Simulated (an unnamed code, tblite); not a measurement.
Cost and result up the ladder for SnHEt3 (C6H16Sn) (23 atoms). Charge 0, multiplicity 1. Geometry: r2SCAN-D4/def2-SVP.

Cartesian coordinates in Å:
```
Sn -0.032 0.354 0.023
H -0.189 2.075 0.145
C 0.024 -0.486 2.030
C -1.219 -0.169 2.859
H 0.934 -0.106 2.524
H 0.160 -1.577 1.923
H -1.162 -0.606 3.871
H -1.361 0.918 2.983
H -2.137 -0.563 2.390
C 1.815 -0.106 -1.034
C 3.062 0.445 -0.347
H 1.720 0.292 -2.058
H 1.869 -1.204 -1.131
H 3.982 0.197 -0.905
H 3.027 1.543 -0.254
H 3.185 0.039 0.671
C -1.742 -0.426 -1.075
C -1.887 0.164 -2.475
H -2.643 -0.229 -0.468
H -1.629 -1.523 -1.117
H -2.762 -0.248 -3.007
H -2.013 1.259 -2.447
H -1.003 -0.043 -3.102
```

The unnamed code on 2 threads of AMD EPYC 7R13 on a shared host and a share (18 GiB) of an NVIDIA H100 80GB HBM3; xTB runs through tblite. Times are rough, summed over both states, and most runs start from the orbitals of an earlier one. PBE0-D4/def2-TZVP serves as the yardstick here, not as an exact answer. The other state is a triplet.

In the def2 sets Sn takes a core potential; there is no spin–orbit coupling. The xTB rows come from tblite. HOMO above LUMO, or a gap near zero within one spin, warns that the state may not be the lowest or that an electron is smeared out.

xTB has no spin-polarisation term.

| level | functions | wall time | vertical triplet (eV) | difference from PBE0-D4/def2-TZVP (eV) | remarks |
| --- | --- | --- | --- | --- | --- |
| GFN2-xTB | 49 | – | 5.29 | -0.84 | – |
| GFN1-xTB | 65 | – | 5.57 | -0.56 | – |
| PBE-D4/def2-TZVP | 332 | 14 s | 5.74 | -0.38 | gap within one spin near zero (triplet) |
| PBE0-D4/def2-TZVP (with forces) | 332 | 14 s | 6.13 | 0.00 | – |
| r2SCAN-D4/def2-TZVP | 332 | 16 s | 5.94 | -0.19 | – |
